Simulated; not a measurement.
# A geometry optimisation of C4H11Si+ with PBE0-D3(BJ)/def2-SVP

The starting geometry of this gas-phase singlet was optimised with GFN2-xTB.

```yaml
atoms:
  - { symbol: C, position_ang: [-1.1161, 0.2458, -0.9250] }
  - { symbol: C, position_ang: [0.0186, -0.5393, -0.7438] }
  - { symbol: C, position_ang: [1.3135, 0.0705, -0.4083] }
  - { symbol: C, position_ang: [-0.0397, -1.9994, -0.9013] }
  - { symbol: Si, position_ang: [-1.0366, 0.6743, -2.9651] }
  - { symbol: H, position_ang: [-1.0992, 1.2269, -0.4660] }
  - { symbol: H, position_ang: [-2.0688, -0.2578, -0.8170] }
  - { symbol: H, position_ang: [1.3091, 1.1510, -0.5234] }
  - { symbol: H, position_ang: [2.1307, -0.3664, -0.9801] }
  - { symbol: H, position_ang: [1.5356, -0.1486, 0.6403] }
  - { symbol: H, position_ang: [0.0149, -2.4545, 0.0920] }
  - { symbol: H, position_ang: [0.8170, -2.3858, -1.4511] }
  - { symbol: H, position_ang: [-0.9650, -2.3334, -1.3633] }
  - { symbol: H, position_ang: [-2.2975, 0.0949, -3.4078] }
  - { symbol: H, position_ang: [0.1426, 0.0063, -3.5079] }
  - { symbol: H, position_ang: [-0.9233, 2.1265, -2.9289] }
```

**Question.** Predict what it relaxes into with PBE0-D3(BJ)/def2-SVP.

**Answer.** It keeps its bonds, and is `C[C+](C)C[SiH3]`.

The energy falls by 0.14 eV over 30 steps:

| step | E − E(last) (eV) |
| --- | --- |
| 1 | 0.136 |
| 4 | 0.040 |
| 7 | 0.040 |
| 11 | 0.039 |
| 14 | 0.032 |
| 17 | 0.016 |
| 20 | 0.006 |
| 24 | 0.000 |
| 27 | 0.000 |
| 30 | 0.000 |

Final geometry (Å):

| atom | x (Å) | y (Å) | z (Å) |
| --- | --- | --- | --- |
| C | -1.2012 | 0.1078 | -0.9987 |
| C | 0.0252 | -0.5377 | -0.7484 |
| C | 1.2172 | 0.2293 | -0.3467 |
| C | 0.1458 | -1.9988 | -0.8927 |
| Si | -1.0617 | 0.6086 | -2.9395 |
| H | -1.3361 | 1.0959 | -0.5345 |
| H | -2.0978 | -0.5297 | -0.9996 |
| H | 1.0380 | 1.3057 | -0.2405 |
| H | 2.0433 | 0.0461 | -1.0558 |
| H | 1.5800 | -0.1776 | 0.6154 |
| H | 0.0814 | -2.4071 | 0.1366 |
| H | 1.1278 | -2.3071 | -1.2795 |
| H | -0.6711 | -2.4508 | -1.4699 |
| H | -2.3809 | 1.2476 | -3.1627 |
| H | -0.8654 | -0.6565 | -3.6891 |
| H | 0.0912 | 1.5350 | -3.0513 |

No frequencies were run, so the end isn't proven a minimum. Run with an electronic-structure code, 100 s on 2 threads of Arm Neoverse V1 (shared host).
